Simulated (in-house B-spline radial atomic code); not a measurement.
Inner levels of livermorium as electrons are removed. A shift is the extra binding of the orbital against the neutral atom ([Rn] 5f14 6d10 7s2 7p1/2(2) 7p3/2(2)). The density at the nucleus is averaged over the nuclear charge. Computed with an all-electron radial atomic-structure program (B-spline basis): Dirac-Hartree-Fock, jj configuration that fills j = l - 1/2 first, finite nuclei.

For ions that NIST doesn't list, the configuration is carried over from the isoelectronic series.

A number in brackets counts the electrons of a j subshell.

| ion | configuration | shift of 4f5/2 (eV) | shift of 3d5/2 (eV) | shift of 1s1/2 (eV) | radius of 4f5/2 (bohr) | radius of 3d5/2 (bohr) | radius of 1s1/2 (bohr) | Σ<r²> (bohr²) | change of density at nucleus (bohr⁻³) |
| --- | --- | --- | --- | --- | --- | --- | --- | --- | --- |
| Lv55+ | [Kr] 4d10 4f14 5s1 | 2202.28 | 2324.13 | 2446.15 | 0.22618 | 0.10583 | 0.0091511 | 2.4225 | -109401 |
| Lv56+ | [Kr] 4d10 4f14 | ? | ? | ? | ? | ? | ? | ? | ? |
| Lv57+ | [Kr] 4d10 4f5/2(6) 4f7/2(7) | ? | ? | ? | ? | ? | ? | ? | ? |
| Lv58+ | [Kr] 4d10 4f5/2(6) 4f7/2(6) | 2470.31 | 2625.16 | 2760.33 | 0.22269 | 0.10563 | 0.0091511 | 2.0835 | -191152 |
| Lv59+ | [Kr] 4d10 4f5/2(6) 4f7/2(5) | 2570.67 | 2739.16 | 2875.09 | 0.22125 | 0.10554 | 0.0091511 | 2.0064 | -186874 |
| Lv60+ | [Kr] 4d10 4f5/2(6) 4f7/2(4) | 2672.05 | 2854.42 | 2991.24 | 0.21982 | 0.10545 | 0.0091511 | 1.9312 | -182488 |
| Lv61+ | [Kr] 4d10 4f5/2(6) 4f7/2(3) | 2774.44 | 2970.93 | 3108.78 | 0.21842 | 0.10536 | 0.0091511 | 1.8578 | -177996 |
| Lv62+ | [Kr] 4d10 4f5/2(6) 4f7/2(2) | 2877.84 | 3088.68 | 3227.7 | 0.21704 | 0.10527 | 0.0091512 | 1.7862 | -173394 |
| Lv63+ | [Kr] 4d10 4f5/2(6) 4f7/2(1) | 2982.25 | 3207.68 | 3348.01 | 0.21568 | 0.10517 | 0.0091512 | 1.7163 | -168688 |
| Lv64+ | [Kr] 4d10 4f5/2(6) | 3087.66 | 3327.91 | 3469.7 | 0.21434 | 0.10507 | 0.0091512 | 1.648 | -163873 |
| Lv65+ | [Kr] 4d10 4f5/2(5) | ? | ? | ? | ? | ? | ? | ? | ? |
| Lv66+ | [Kr] 4d10 4f5/2(4) | 3299.42 | 3582.75 | 3722.77 | 0.21169 | 0.10492 | 0.0091513 | 1.5195 | -153195 |
| Lv67+ | [Kr] 4d10 4f5/2(3) | 3406.79 | 3712.16 | 3851.46 | 0.21039 | 0.10483 | 0.0091513 | 1.4574 | -147684 |
| Lv68+ | [Kr] 4d10 4f5/2(2) | 3515.14 | 3842.9 | 3981.58 | 0.20911 | 0.10475 | 0.0091513 | 1.3968 | -142061 |

Fill in the row of Lv56+.

shift of 4f5/2 (eV): 2272.66; shift of 3d5/2 (eV): 2400.96; shift of 1s1/2 (eV): 2534.98; radius of 4f5/2 (bohr): 0.22566; radius of 3d5/2 (bohr): 0.10579; radius of 1s1/2 (bohr): 0.009151; Σ<r²> (bohr²): 2.2435; change of density at nucleus (bohr⁻³): -199390.

Fill in the row of Lv57+.

shift of 4f5/2 (eV): 2370.98; shift of 3d5/2 (eV): 2512.43; shift of 1s1/2 (eV): 2646.96; radius of 4f5/2 (bohr): 0.22416; radius of 3d5/2 (bohr): 0.10571; radius of 1s1/2 (bohr): 0.009151; Σ<r²> (bohr²): 2.1625; change of density at nucleus (bohr⁻³): -195325.

Fill in the row of Lv65+.

shift of 4f5/2 (eV): 3193.05; shift of 3d5/2 (eV): 3454.66; shift of 1s1/2 (eV): 3595.52; radius of 4f5/2 (bohr): 0.21301; radius of 3d5/2 (bohr): 0.105; radius of 1s1/2 (bohr): 0.0091512; Σ<r²> (bohr²): 1.583; change of density at nucleus (bohr⁻³): -158591.

Run times: 15 timed runs behind this took 0.43 to 1.8 s of wall time each (median 0.71 s), on one thread (processor not recorded).
